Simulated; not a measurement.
Values are calculated unless marked as measured or tabulated.
All-electron atom: the vanadium ion V5+ in [Ne] 3s1 3p6 3d1 (not the ground configuration).

Level of theory: scalar-relativistic Kohn-Sham, PBE, spin-polarised, spherical densities, finite nucleus; open shells are filled with parallel spins first; Fermi nuclear charge, rms radius 3.6002 fm (a radial shooting solver on a logarithmic mesh with Libxc functionals).

Energy parts (hartree):
part                       energy
total                  -940.56683
kinetic                 949.45839
electron-nucleus      -2185.76884
Hartree                 338.49904
exchange-correlation    -42.75543

Orbitals (lengths in bohr, moments of r in powers of bohr; r(max) is where P^2 peaks):
| orbital | occ. | eigenvalue (hartree) | <r> | r(max) |
|---|---|---|---|---|
| 1s up | 1 | -200.2496 | 0.06644 | 0.04349 |
| 1s down | 1 | -200.2308 | 0.06644 | 0.04349 |
| 2s up | 1 | -25.24626 | 0.3080 | 0.2555 |
| 2s down | 1 | -25.20779 | 0.3078 | 0.2555 |
| 2p up | 3 | -21.59076 | 0.2739 | 0.2081 |
| 2p down | 3 | -21.55669 | 0.2736 | 0.2080 |
| 3s up | 1 | -5.40479 | 0.9025 | 0.8017 |
| 3s down | 0 | -5.28091 | 0.9067 | 0.8032 |
| 3p up | 3 | -4.40093 | 0.9379 | 0.8161 |
| 3p down | 3 | -4.28261 | 0.9441 | 0.8182 |
| 3d up | 1 | -2.85619 | 0.9959 | 0.7832 |
| 3d down | 0 | -2.74868 | 1.009 | 0.7870 |

The highest occupied level is 3d up at -77.721 eV. The configuration is held as typed, so some empty levels lie below it. Spin moment in Bohr magnetons: 2.

The run behind this took 0.19 s (wall time) on one thread (processor not recorded).
